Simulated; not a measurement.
Reaction (redistribution): `N[SiH](Cl)[GeH3]` + `CS[SiH2]O` → `C[SiH](N)Cl` + `O[SiH2][S][GeH3]`

Calculated with an electronic-structure code (gas phase, PBE0-D4/def2-TZVP geometries, no zero-point term in ΔE). CCSD(T)/CBS adds triple-zeta CCSD(T) − MP2 to the extrapolated MP2 energy (def2 sets, frozen cores). Functionals use def2-TZVPP. B3LYP here is the variant with VWN-RPA as its local correlation; programs differ in this. For Ge outer-core shells are correlated without core-valence functions, which leaves a few kJ/mol of doubt a bond. Scalar relativity is left out up to krypton. One conformer a species, not always the lowest.

`N[SiH](Cl)[GeH3]`:

```xyz
10

N    -1.762    0.086   -0.355
Si   -0.284    0.812    0.088
Cl    0.481    2.145   -1.316
Ge    1.355   -0.880    0.383
H    -2.617    0.620   -0.329
H    -1.792   -0.614   -1.078
H    -0.540    1.630    1.296
H     2.748   -0.262    0.566
H     1.029   -1.751    1.608
H     1.380   -1.786   -0.862
```

`CS[SiH2]O`:

```xyz
10

C    -1.621   -0.255    0.481
S    -0.400   -1.317   -0.348
Si    1.337   -0.130   -0.097
O     1.262    1.321   -0.872
H    -1.683    0.720   -0.001
H    -1.373   -0.132    1.535
H    -2.585   -0.755    0.399
H     2.437   -0.988   -0.606
H     1.526    0.238    1.325
H     1.102    1.297   -1.817
```

`C[SiH](N)Cl`:

```xyz
10

C     1.149   -0.099   -0.810
Si   -0.034    0.318    0.554
N    -1.414   -0.679    0.453
Cl   -0.453    2.351    0.391
H     2.029    0.546   -0.765
H     1.470   -1.140   -0.731
H     0.679    0.047   -1.786
H     0.532    0.153    1.912
H    -1.883   -0.803   -0.431
H    -2.076   -0.694    1.213
```

`O[SiH2][S][GeH3]`:

```xyz
10

O     0.031    1.180    2.117
Si   -0.980    0.550    0.988
S    -0.455   -1.429    0.396
Ge    0.732   -0.910   -1.416
H     0.973    1.137    1.948
H    -1.001    1.393   -0.239
H    -2.308    0.505    1.634
H     1.462   -2.195   -1.823
H    -0.199   -0.427   -2.536
H     1.746    0.195   -1.068
```

CCSD(T)/CBS gives -23.8 kcal/mol.

Problem. Another level gave -22.3 kcal/mol. Which?
A. ωB97X-V/def2-TZVPP
B. PBE-D4/def2-TZVPP
C. HF/def2-TZVPP
D. B3LYP/def2-TZVPP

Solution. D. B3LYP -22.3, PBE-D4 -20.8, HF/def2-TZVPP -26.0, ωB97X-V -23.3 kcal/mol.

Largest T1 diagnostic among the species: 0.012.

From PBE to PBE0 (25 % exact exchange), in def2-TZVPP and without D4, ΔE moves by −1.7 kcal/mol.

CCSD(T)/CBS has its own doubt, a few kJ/mol and more with outer-core shells, so smaller differences from it don't rank the levels.

Wall times of runs on species here (10 atoms): PBE-D4/def2-TZVPP single point (4 runs), 1 to 3.8 s each on 2 to 4 threads; PBE0-D4/def2-TZVPP single point (4 runs), 1.2 to 4.5 s each on 2 to 4 threads; wB97X-V/def2-TZVPP single point (4 runs), 3 to 12 s each on 2 to 4 threads; PBE0-D4/def2-TZVP relaxation (4 runs), 21 to 52 s each on 2 to 4 threads, plus one NVIDIA H100 GPU for one of the runs; CCSD(T)/def2-TZVPP single point (4 runs), 6 s to 2.2 min each on 2 to 4 threads, plus one NVIDIA H100 GPU for one of the runs; PBE0-D4/def2-TZVP vibrational analysis (2 runs), 95 s to 3 min each on 2 threads, plus one NVIDIA H100 GPU for one of the runs. They ran on various AMD EPYC and Arm Neoverse processors. The hosts and some GPUs were shared with other jobs. The program was a development build.
